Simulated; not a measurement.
Values are calculated unless marked as measured or tabulated.
The curium ion Cm2+, 94 electrons, occupied as [Rn] 5f7.75 7p0.25 (fractional occupations, a model configuration).

Code: a radial shooting solver on a logarithmic mesh with Libxc functionals. Model: scalar-relativistic Kohn-Sham, PBE, spin-unpolarised, spherical densities, finite nucleus; Fermi nuclear charge, rms radius 5.8153 fm.

Energy parts (eV):
total: -848957.62
kinetic: 1015849.66
electron-nucleus: -2163664.32
Hartree: 312721.79
exchange-correlation: -13864.74

Orbitals (lengths in bohr, moments of r in powers of bohr; r(max) is where P^2 peaks):
\begin{tabular}{lrrrrr}
orbital & occ. & eigenvalue (eV) & <r^4> & r(max) & <1/r> \\ \hline
1s & 2 & -128713.6 & 1.558e-07 & 0.007511 & 132.6 \\
2s & 2 & -24480.67 & 0.00002087 & 0.04519 & 31.29 \\
2p & 6 & -20036.89 & 0.00001985 & 0.03909 & 25.51 \\
3s & 2 & -6276.785 & 0.0007340 & 0.1282 & 11.49 \\
3p & 6 & -5055.147 & 0.0009044 & 0.1321 & 9.880 \\
3d & 10 & -4060.927 & 0.0007024 & 0.1082 & 9.118 \\
4s & 2 & -1649.670 & 0.01450 & 0.2849 & 5.029 \\
4p & 6 & -1251.118 & 0.02055 & 0.3065 & 4.376 \\
4d & 10 & -872.9761 & 0.02549 & 0.3092 & 3.952 \\
4f & 14 & -480.9994 & 0.02738 & 0.2663 & 3.613 \\
5s & 2 & -384.1260 & 0.2473 & 0.5854 & 2.301 \\
5p & 6 & -258.2942 & 0.4128 & 0.6524 & 1.972 \\
5d & 10 & -132.0164 & 0.8207 & 0.7316 & 1.648 \\
5f & 7.75 & -18.5309 & 8.358 & 0.9232 & 1.073 \\
6s & 2 & -67.9944 & 6.030 & 1.237 & 0.9764 \\
6p & 6 & -38.5561 & 15.44 & 1.494 & 0.7630 \\
7p & 0.25 & -10.5167 & 663.4 & 3.972 & 0.2830 \\
\end{tabular}

The highest occupied level is 7p at -10.517 eV. Summed over all electrons, <r^2> = 59.57 bohr^2, which gives a Langevin (diamagnetic) susceptibility term of -47.2 x 10^-6 cm^3/mol. The electron density at the nucleus is 9.65e+06 e/bohr^3 (large components only). The density falls to 0.001 e/bohr^3 at r = 3.81 bohr.

Run time: the run behind this took 0.24 s on one thread of Arm Neoverse N1. The host was shared with other jobs, which can slow a run.
